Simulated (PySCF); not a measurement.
²⁹Si chemical shifts

Non-relativistic Hamiltonian, gas phase, single conformer, equivalent nuclei averaged. Structure optimised with GFN2-xTB; NMR shieldings at PBE0/pcSseg-1/GIAO; PySCF.

Shieldings were converted by a linear fit to measured shifts: ²⁹Si (scatter 8.9 ppm rms, 25.8 ppm with the 6 outliers that the fit left out vs TMS, solution or neat liquid). Occasional misses reach two or three times the rms, and more in compound classes unlike the fitted ones.

**Question.** Give the ²⁹Si shifts of `N[Si@@H]1[SiH2][SiH2][SiH2][Si@H]1O[SiH3]`, `CS/C=C(\C)C[SiH2]CF`.

**Answer.** 
| compound | environment | δ (ppm) |
| --- | --- | --- |
| [NH2:1][Si@@H:2]1[SiH2:3][SiH2:4][SiH2:5][Si@H:6]1[O:7][SiH3:8] | Si6: silicon bonded to O, 2 Si, H, in a 5-membered ring | -8.9 |
| [NH2:1][Si@@H:2]1[SiH2:3][SiH2:4][SiH2:5][Si@H:6]1[O:7][SiH3:8] | Si8: silicon bonded to O, 3 H | -43.5 |
| [NH2:1][Si@@H:2]1[SiH2:3][SiH2:4][SiH2:5][Si@H:6]1[O:7][SiH3:8] | Si2: silicon bonded to N, 2 Si, H, in a 5-membered ring | -44.1 |
| [NH2:1][Si@@H:2]1[SiH2:3][SiH2:4][SiH2:5][Si@H:6]1[O:7][SiH3:8] | Si3: silicon bonded to 2 Si, 2 H, in a 5-membered ring | -106.6 |
| [NH2:1][Si@@H:2]1[SiH2:3][SiH2:4][SiH2:5][Si@H:6]1[O:7][SiH3:8] | Si4: silicon bonded to 2 Si, 2 H, in a 5-membered ring | -111.8 |
| [NH2:1][Si@@H:2]1[SiH2:3][SiH2:4][SiH2:5][Si@H:6]1[O:7][SiH3:8] | Si5: silicon bonded to 2 Si, 2 H, in a 5-membered ring | -113.1 |
| CS/C=C(\C)C[SiH2]CF | silicon bonded to 2 C, 2 H | -48.1 |

**Question.** Order these by ²⁹Si shift, lowest first.
A. CC[C@@]1(F)CS[SiH2][C@H]1C
B. Cc1ccc(S)c(O[SiH3])c1
C. [SiH3]COc1ccccc1S
D. C=Cc1n[nH]nc1[SiH3]

**Answer.** D (-77.5 ppm, silicon bonded to C, 3 H), C (-67.0 ppm, silicon bonded to C, 3 H), B (-41.3 ppm, silicon bonded to O, 3 H), A (-18.2 ppm, silicon bonded to C, S, 2 H, in a 5-membered ring).

Run times: 6 timed runs behind this (PBE0/pcSseg-1 NMR shielding; inputs of 15 to 22 atoms) needed 24 s to 2.3 min of wall time each (median 85 s), on one thread of various Arm Neoverse and Intel Xeon processors. The hosts were shared with other jobs, which can slow a run.
